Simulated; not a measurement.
Results of a calculation; reference values are marked as such.
All-electron atom: Th XC in 6f1 (not the ground configuration).

Code: a radial shooting solver on a logarithmic mesh with Libxc functionals. Model: scalar-relativistic Kohn-Sham, PBEsol, spin-polarised, spherical densities, finite nucleus; open shells are filled with parallel spins first (spin-orbit coupling, left out, can overturn this in heavy ions); Fermi nuclear charge, rms radius 5.7848 fm.

Energy parts (eV):
total: -3101.15
kinetic: 3147.19
electron-nucleus: -6244.45
Hartree: 23.16
exchange-correlation: -27.05

Orbitals (lengths in bohr, moments of r in powers of bohr; r(90%) holds 90 % of the orbital's charge):
orbital	occ.	eigenvalue (eV)	r(90%)
6f up	1	-3085.542	0.735

The highest occupied level is 6f up at -3085.5 eV. The density falls to 0.001 e/bohr^3 at r = 1.05 bohr.

The run behind this took 0.02 s on one thread (processor not recorded).
